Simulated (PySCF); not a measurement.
Intended: H₄GeSeTe (SMILES [GeH3][Te][SeH]), singlet, geometry from GFN2-xTB (all electrons, no relativity), CASSCF(6,5)/STO-3G (PySCF).

Here is a job for PySCF.
```python
from pyscf import gto, scf, mcscf
import numpy

mol = gto.M(
    atom='''
Te   -0.156709   -0.006998    0.949294
Se    1.481648    1.306469   -0.413266
H     0.687571    2.499884   -0.602720
Ge   -1.203660   -1.304370   -0.956957
H    -0.329211   -2.367115   -1.553162
H    -2.417858   -2.001049   -0.430087
H    -1.650542   -0.447927   -2.103660
''',
    basis='sto-3g',
    charge=0,
    spin=0,
    verbose=3,
)

mf = scf.RHF(mol)
mf.kernel()
mc = mcscf.CASSCF(mf, 5, 6)
mc.fix_spin_(ss=0.0)
mc.max_cycle_macro = 1
mc.kernel()
occ = numpy.linalg.eigvalsh(mc.fcisolver.make_rdm1(mc.ci, mc.ncas, mc.nelecas))[::-1]
ss = mc.fcisolver.spin_square(mc.ci, mc.ncas, mc.nelecas)[0]
print('natural occupations', occ.round(4), ' <S^2>', round(ss, 4))
```

It wrote (shortened):

```
converged SCF energy = -10974.8417356085
CASSCF energy = -10974.8533001642
CASCI E = -10974.8533001642  E(CI) = -5.88769179491828  S^2 = 0.0000000
natural occupations [1.9978 1.9964 1.972  0.0312 0.0026]  <S^2> 0.0
```

Task: What went wrong, and how is it mended?

Result: max_cycle_macro is too small. The CASSCF stops unconverged after one macro-iteration, at -10974.85330 Eh. The lines shown give no warning ("converged" refers only to the RHF step), so check `mc.converged`. Mend: leave the default.
```diff
 mc.fix_spin_(ss=0.0)
-mc.max_cycle_macro = 1
 mc.kernel()
```
The mended run converges to -10974.86428 Eh.
